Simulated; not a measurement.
PBE against CCSD(T) for YH2, multiplicity 2. Each level is taken at its own relaxed geometries (where no basis is named, def2-TZVP with def2 ECPs; no orbitals frozen; DFT functionals carry a dispersion term only where D3 is named).

The structure compared is the lowest at CCSD(T) among those that both levels reach and that pass the checks made (modes over 15 cm⁻¹, clear bonding, no singlet with degenerate open orbitals and, where defined, T1 under 0.022 for singlets or 0.03 for open shells and <S²> within 0.1 of the pure value). Its geometry at CCSD(T):

```xyz
3

Y      0.0000     0.0000    -0.6728
H      1.7002     0.0000     0.3364
H     -1.7002     0.0000     0.3364
```
Charge 0, spin multiplicity 2.

```csv
quantity,HF,PBE,MP2,CCSD(T),PBE − CCSD(T)
mean Y–H bond (Å),2.000,1.960,1.970,1.977,-0.018
highest mode (cm⁻¹),1515,1478,1548,1519,-40
harmonic zero-point energy (kcal/mol),4.89,4.85,4.98,4.89,-0.05
```

The ab initio and DFT runs are unrestricted. Only some starts were tried; other isomers or loose complexes may lie lower. Modes are matched by rank, not by symmetry. 

CCSD(T) is a level with limits of its own, so these are differences from it and not errors. Differences are taken before rounding.
Like structures have the same bonds, angles within 12° and torsions within 30°; open shells and d-metal species must also agree within 0.045 Å and 12 % in the top mode, and such a diatomic may not be both longer by over 0.015 Å and stiffer by over 3 % at one level, to screen out the grossest mismatches of electronic state.
Spin–orbit coupling is left out, which matters for heavy atoms. The multiplicity was held at 2; other spin states were not compared, and one may lie lower.
CCSD(T): Frozen orbitals beyond the core potentials: 0.
Bonds are judged by distance (1.2 times the sum of covalent radii, 1.32 for bridging hydrogen, 1.5 where pieces are held stiffly; atoms across a flat four-ring of two O, N, S or halogen bridges, and doubly bridged s-block atoms, are not joined).
